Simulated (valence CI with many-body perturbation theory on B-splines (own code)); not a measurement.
Md⁷⁸⁺: calculated level list

Computed by configuration interaction combined with many-body perturbation theory (CI+MBPT): five valence electrons over a frozen Dirac-Fock core [Ar], a basis of 7 s, 7 p, 8 d, 6 f, 4 g, 1 h functions for each j, with the one-electron correlation potential Σ1 (screened to all orders), the two-electron term Σ2, the three-electron term Σ3, Breit, model QED; selected single and double excitations, second order for the rest (own B-spline code, finite nucleus).

The last digits are not significant, and no measured levels were compared; by estimate large intervals hold to a few tenths of a per cent, small ones and those within an open d or f shell to about a per cent. Only levels of the ground parity were solved; by the run's estimate the other parity begins above the list, which can be wrong where configurations are misplaced.

Levels 1 to 10 of 10, with energies above the lowest level, (3d3/2^4 3d5/2) J=5/2. "Leading %" is the weight of the configuration and term that name the level; weights of strongly mixed levels are sums over their largest components and can fall short. In the jj column 3d3/2^4 stands for four electrons in 3d with j = 3/2.

| No. | Configuration | Term | J | E (eV) | Leading % | Leading jj | Second component | g |
| --- | --- | --- | --- | --- | --- | --- | --- | --- |
| 1 | 3d5 | 2D | 5/2 | 0.00 | 29 | 3d3/2^4 3d5/2 (100 %) | 21 % 3d5 4P | 1.201 |
| 2 | 3d5 | 6S | 5/2 | 289.61 | 27 | 3d3/2^3 3d5/2^2 (99 %) | 26 % 3d5 4P | 1.293 |
| 3 | 3d5 | 2H | 11/2 | 303.85 | 48 | 3d3/2^3 3d5/2^2 (100 %) | 27 % 3d5 4G | 1.073 |
| 4 | 3d5 | 4G | 7/2 | 304.46 | 29 | 3d3/2^3 3d5/2^2 (100 %) | 27 % 3d5 2F | 1.150 |
| 5 | 3d5 | 4D | 3/2 | 309.22 | 36 | 3d3/2^3 3d5/2^2 (100 %) | 25 % 3d5 4P | 1.084 |
| 6 | 3d5 | 2G | 9/2 | 314.58 | 39 | 3d3/2^3 3d5/2^2 (100 %) | 23 % 3d5 4F | 1.111 |
| 7 | 3d5 | 2D | 5/2 | 322.01 | 43 | 3d3/2^3 3d5/2^2 (100 %) | 22 % 3d5 2F | 1.106 |
| 8 | 3d5 | 2F | 7/2 | 327.72 | 39 | 3d3/2^3 3d5/2^2 (100 %) | 38 % 3d5 2G | 1.044 |
| 9 | 3d5 | 2S | 1/2 | 331.87 | 38 | 3d3/2^3 3d5/2^2 (99 %) | 30 % 3d5 4P | 1.664 |
| 10 | 3d5 | 2D | 3/2 | 359.25 | 68 | 3d3/2^3 3d5/2^2 (99 %) | 14 % 3d5 4F | 0.803 |

The ionisation energy to 3d4 3P_0 of the next ion comes out as 10407 eV (NIST: 10410 ± 120 eV (theoretical)). All 10 levels together are meant to be complete up to 373.62 eV.

Timing: the run behind this took 72 s (wall time) on one thread of Arm Neoverse V1. The host was shared with other jobs, which can slow a run.
